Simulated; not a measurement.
Species: Pa3+. Configuration: [He] 2s(up 1, down 1) 2p6 3s2 3p6 3d10 4s2 4p6 4d10 4f14 5s2 5p6 5d10 5f2 6s2 6p6 (the NIST ground configuration).

Calculated with a radial shooting solver on a logarithmic mesh with Libxc functionals: scalar-relativistic Kohn-Sham, r2SCAN, spin-polarised, spherical densities, finite nucleus; open shells are filled with parallel spins first (spin-orbit coupling, left out, can overturn this in heavy ions); meta-GGA in the generalised Kohn-Sham scheme; Fermi nuclear charge, rms radius 5.6995 fm.

Energy parts (hartree):
total: -27192.5217
kinetic: 31800.7001
electron-nucleus: -68602.8257
Hartree: 10072.0328
exchange-correlation: -462.4289

Orbitals (lengths in bohr, moments of r in powers of bohr):
orbital	occ.	eigenvalue (hartree)	<r^4>	<r>
1s up	1	-4154.128	2.079e-07	0.01388
1s down	1	-4154.128	2.079e-07	0.01388
2s up	1	-775.4870	0.00002861	0.05826
2s down	1	-775.4873	0.00002861	0.05826
2p up	3	-647.0643	0.00002577	0.05413
2p down	3	-647.0645	0.00002577	0.05413
3s up	1	-196.1907	0.001008	0.1502
3s down	1	-196.1823	0.001008	0.1502
3p up	3	-160.3031	0.001194	0.1542
3p down	3	-160.2944	0.001194	0.1542
3d up	5	-128.4786	0.0009232	0.1403
3d down	5	-128.4722	0.0009231	0.1403
4s up	1	-50.53731	0.02050	0.3258
4s down	1	-50.53305	0.02050	0.3259
4p up	3	-38.76392	0.02829	0.3502
4p down	3	-38.76097	0.02829	0.3502
4d up	5	-26.64454	0.03588	0.3640
4d down	5	-26.64106	0.03587	0.3641
4f up	7	-13.75518	0.04268	0.3624
4f down	7	-13.74800	0.04261	0.3623
5s up	1	-11.80435	0.3844	0.6845
5s down	1	-11.77915	0.3822	0.6836
5p up	3	-8.20643	0.6316	0.7695
5p down	3	-8.16950	0.6271	0.7681
5d up	5	-4.32293	1.336	0.9081
5d down	5	-4.27266	1.329	0.9061
5f up	2	-0.89594	13.78	1.475
5f down	0	-0.83709	14.32	1.482
6s up	1	-2.55041	9.132	1.508
6s down	1	-2.49956	9.429	1.517
6p up	3	-1.66482	19.60	1.815
6p down	3	-1.62565	20.23	1.829

The highest occupied level is 5f up at -24.380 eV. The electron density at the nucleus is 6.295e+06 e/bohr^3 (large components only). Spin moment in Bohr magnetons: 2.

The run behind this needed 0.38 s on one thread (processor not recorded).
